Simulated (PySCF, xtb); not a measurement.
Mg(Me)(SMe) (C2H6MgS), SMILES [CH3][Mg][S]C.

GFN2-xTB (xtb) at its own geometry gives an orbital gap of 1.97 eV and a dipole moment of 3.38 D.

Geometry optimised at B3LYP-D3(BJ)/def2-SVP. The structure was generated by enumeration; whether it is a known compound was not checked. One conformer was computed; it need not be the lowest.

What does PBE0/def2-TZVP run with PySCF give? (Estimate from the structure and the level; the computed values follow.)

gap 5.43 eV (levels -6.32 and -0.90 eV), dipole 1.70 D.
